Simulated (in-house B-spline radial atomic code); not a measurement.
Cn⁶⁺. Computed with a B-spline radial atomic code. Model: all-electron spherical atom, spin shells full or empty, radial basis limit, no spin-orbit coupling, Breit or QED, empty-state partial waves extrapolated as (l+1/2)^-4, RPA, G0W0 and static COHSEX of the highest shell as one setting changes (uncorrelated shells keep exact exchange).

Configuration taken from the isoelectronic series.

Empty minority-spin level lies below the highest occupied level: each spin potential is zero at infinity, spin occupations fixed.

In a row where one electron alone is correlated, RPA and GW hold only self-correlation.

Without the two-electron picture change, core correlation of heavy ions comes too large.

Given: element Cn; charge 6; filled core Rn; hamiltonian one-electron scalar X2C; mean-field start HSE06; highest l of empty states 9; nuclear rms radius 6.0716 fm; highest mean-field shell 7s up.

Shell: 5f 7 7, 6d 5 0, 7s 1 0 (electrons up and down).

```
lowest nl shells left uncorrelated  RPA correlation energy (hartree)  G0W0 level (eV)  G0W0 minus most complete (meV)  COHSEX level (eV)
                                 0                           -10.355          -81.653                               0            -83.402
                                 1                           -9.9033          -81.652                             0.2            -83.401
                                 2                           -9.6443          -81.653                            -0.5            -83.403
                                 3                           -8.9335          -81.652                             0.8              -83.4
                                 4                           -8.7208          -81.655                            -2.3            -83.408
                                 5                           -8.0531          -81.654                              -1            -83.407
                                 6                                 ?                ?                               ?                  ?
                                 7                           -6.7231          -81.656                            -3.7            -83.418
                                 8                            -6.133          -81.655                            -2.4            -83.424
                                 9                           -5.0774          -81.637                            16.1            -83.396
                                10                           -3.5343          -81.573                            79.3            -83.307
                                11                                 ?                ?                               ?                  ?
                                12                           -2.8878            -81.6                              53            -83.383
                                13                           -1.9964          -81.562                            90.3            -83.296
                                14                           -1.8121          -81.628                            24.6            -83.405
                                15                           -0.4886          -81.213                           439.2            -82.721
                                16                          -0.16982          -80.993                           659.2            -82.358
                                17                        -0.0096744          -80.308                            1345            -80.879
```

Q: What follows for lowest nl shells left uncorrelated = 6?

A: RPA correlation energy -6.9153 hartree; G0W0 level -81.646 eV; G0W0 minus most complete 6.6 meV; COHSEX level -83.395 eV.

Q: What follows for lowest nl shells left uncorrelated = 11?

A: RPA correlation energy -3.3832 hartree; G0W0 level -81.594 eV; G0W0 minus most complete 58.9 meV; COHSEX level -83.354 eV.

Cost: 18 timed runs behind this needed 3.8 to 32 s of wall time each (median 16 s), on one thread of Arm Neoverse V1. The hosts were shared, so the times are rough.
